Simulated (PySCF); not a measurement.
Input for PySCF:
```python
from pyscf import gto, scf, dft, solvent

mol = gto.Mole()
mol.atom = '''
    B    -1.816663    1.051530   -0.107914
    H    -2.571589    1.059124    0.785824
    H    -2.116929    1.685892   -1.043764
    Si   -0.123002    0.055661   -0.019207
    C    -0.269128   -1.630513    0.888348
    C     1.200093    1.063264    0.948175
    C     0.658017   -0.335113   -1.728396
    H     0.688503   -2.139575    0.947354
    H    -0.632908   -1.499911    1.903424
    H    -0.960705   -2.296136    0.379084
    H     0.872161    1.271731    1.962377
    H     1.400403    2.016382    0.467126
    H     2.140021    0.523320    1.011093
    H     0.849555    0.574520   -2.290539
    H     0.000414   -0.955378   -2.331393
    H     1.602519   -0.862691   -1.630877
'''
mol.basis = '6-31g'
mol.charge = 0
mol.spin = 0
mol.verbose = 3
mol.build()

mf = dft.RKS(mol)
mf.xc = 'b3lyp'
mf = mf.PCM()
mf.with_solvent.method = 'IEF-PCM'
mf.with_solvent.eps = 78.3553
mf.with_solvent.lebedev_order = 11
mf.kernel()
```

Problem. What does this run give for the total energy, Mulliken (on the basis functions themselves) charges in atom order, dipole moment, HOMO-LUMO gap?

Solution. 
The total energy is -435.222838 Ha. The Mulliken (on the basis functions themselves) charges in atom order is B1 -0.01, H2 -0.05, H3 -0.05, Si4 0.80, C5 -0.70, C6 -0.70, C7 -0.70, H8 0.16, H9 0.15, H10 0.15, H11 0.16, H12 0.16, H13 0.17, H14 0.15, H15 0.15, H16 0.16 and the dipole moment is 0.21 D. The HOMO-LUMO gap is 5.45 eV.
